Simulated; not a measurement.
Reactions of C₂H₅AlClF (`C[CH2][Al]([F])[Cl]`).

Computed with an electronic-structure code on PBE0-D4/def2-TZVP structures; ΔE is electronic, products minus reactants. CBS: MP2 limit from def2 TZ/QZ plus the TZ coupled-cluster correction, frozen cores. This one scheme is used for every species, atoms too. DFT in def2-TZVPP. Open shells (•) are unrestricted, without spin–orbit coupling. Spin–orbit coupling would lower the free atoms: a little for F. For Br outer-core shells are correlated without core-valence functions, so the limit isn't a true one: a few kJ/mol of doubt a bond, and 10 to 20 or more in all where bonds break to atoms. Scalar relativity is left out up to krypton. Each species was taken in one conformer, which may not be the lowest.

```tsv
reaction	B97M-V (kJ/mol)	ωB97M-V (kJ/mol)	CCSD(T)/def2-SVP (kJ/mol)	CCSD(T)/CBS(def2) (kJ/mol)
`C[CH2][Al]([F])[Cl]` + HBr → `C[CH2][Al]([F])[Br]` + HCl	5	1	5	-1
`C[CH2][Al]([F])[Cl]` + CH₃SH → `C[S][Al]([F])[Cl]` + `CC`	-114	-106	-110	-111
`C[CH2][Al]([F])[Cl]` + NH₃ → `C[CH2][Al]([NH2])[F]` + HCl	78	74	72	73
`C[CH2][Al]([F])[Cl]` → `C[CH2][Al][Cl]`• + F•	659	667	630	674
`C[CH2][Al]([F])[Cl]` + H₂S → `[F][Al]([SH])[Cl]` + `CC`	-120	-112	-114	-116
```

Largest T1 diagnostic: 0.012, for `C[CH2][Al][Cl]`•.

Wall-clock times of runs on species here (2 to 12 atoms): CCSD(T)/def2-SVP single point (12 runs), 0.1 to 8.5 s each; PBE0-D4/def2-TZVP vibrational analysis (12 runs), 1.5 s to 2.6 min each. They ran on 2 to 4 threads of various AMD EPYC, Arm Neoverse and Intel Xeon processors (where recorded). Some hosts were shared with other jobs. The program was a development build.
